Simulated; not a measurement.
Consider the formal exchange of groups at the Si–B bond: `CB(C)[SiH2]N` + `CCN` → `NCC[SiH2]N` + `CBC`.

Program: an electronic-structure code. Geometries: PBE0-D4/def2-TZVP. ΔE: electronic, gas phase. CCSD(T)/CBS adds triple-zeta CCSD(T) − MP2 to the extrapolated MP2 energy (def2 sets, frozen cores). Functionals use def2-TZVPP. Each species was taken in one conformer, which may not be the lowest.

CCSD(T)/CBS gives -22.6 kJ/mol.

Q: Another level gave -18.4 kJ/mol. Which?
A. B2PLYP/def2-TZVPP
B. r2SCAN-D4/def2-TZVPP
C. MP2/def2-TZVPP
D. PBE/def2-TZVPP

A: B. r2SCAN-D4 -18.4, MP2/def2-TZVPP -27.5, PBE -11.4, B2PLYP -22.9 kJ/mol.

Largest T1 diagnostic among the species: 0.011.

From PBE to PBE0 (25 % exact exchange), in def2-TZVPP and without D4, ΔE moves by −4.4 kJ/mol.

CCSD(T)/CBS has its own doubt, a few kJ/mol and more with outer-core shells, so smaller differences from it don't rank the levels.

Wall times of runs on species here: CCSD(T)/def2-TZVPP single point (4 runs), 19 s to 18 min each. They ran on 2 to 4 threads of Arm Neoverse V1 (where recorded). Some shared hosts; development build.
